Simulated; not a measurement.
No65+, configuration [Kr] 4d1. Calculated with a radial shooting solver on a logarithmic mesh with Libxc functionals: Dirac Kohn-Sham, PBE, spin-unpolarised, spherical densities, finite nucleus; open shells fill j = l - 1/2 first; Fermi nuclear charge, rms radius 5.9 fm (estimated from 0.836 A^(1/3) + 0.57 fm).

Normalised radial functions P(r) = r R(r) (large component), r in bohr:

```
   r/bohr * 3d3/2, o 3d5/2, + 4p3/2 (the largest magnitude, 3, reaches the edge; | marks zero, & curves that meet)
0.0005558                             &
0.0006267                             &
0.0007009                             &
0.0007903                             &
 0.000891                             &
 0.001005                             &
 0.001133                             &
 0.001267                             &
 0.001429                             &
 0.001611                             &
 0.001816                             &
 0.002048                             &
  0.00229                             &
 0.002582                             &+
 0.002911                             &+
 0.003283                             &+
 0.003672                             &+
  0.00414                             &+
 0.004668                             &+
 0.005263                             & +
 0.005934                             & +
 0.006637                             & +
 0.007483                             &  +
 0.008437                             o* +
 0.009513                             o*  +
  0.01073                             |&   +
    0.012                             |&   +
  0.01353                             |o*   +
  0.01525                             |o*    +
   0.0172                             | o*    +
  0.01939                             |  &    +
  0.02169                             |  o*    +
  0.02445                             |   o*   +
  0.02757                             |     o* +
  0.03108                             |      o*+
  0.03505                             |       +o*
   0.0392                             |      +   o*
   0.0442                             |    +       o *
  0.04983                             |  +           o *
  0.05618                             +                 o *
  0.06335                         +   |                    o*
  0.07085                      +      |                      o*
  0.07989                   +         |                        o*
  0.09007                 +           |                         o*
   0.1016                +            |                          &
   0.1145                 +           |                         &
   0.1281                    +        |                       *o
   0.1444                         +   |                    *o
   0.1628                             | +               *o
   0.1836                             |       +     *o
   0.2053                             |          *o +
   0.2315                             |      *o         +
    0.261                             |    &               +
   0.2943                             |  &                +
   0.3318                             |*o              +
   0.3712                             |&            +
   0.4185                             &        +
   0.4718                             &     +
    0.532                             &  +
   0.5998                             &+
   0.6709                             &+
   0.7564                             &
   0.8529                             &
```

3d3/2: eigenvalue -8849.7 eV, 0 radial nodes, <r> = 0.115 bohr, 90 % of the charge inside 0.179 bohr. 3d5/2: eigenvalue -8545.4 eV, 0 radial nodes, <r> = 0.121 bohr, 90 % of the charge inside 0.186 bohr. 4p3/2: eigenvalue -4730.1 eV, 2 radial nodes at r = 0.0553, 0.158 bohr, <r> = 0.271 bohr, 90 % of the charge inside 0.388 bohr.

The calculation behind this took 0.1 s on one thread (processor not recorded).
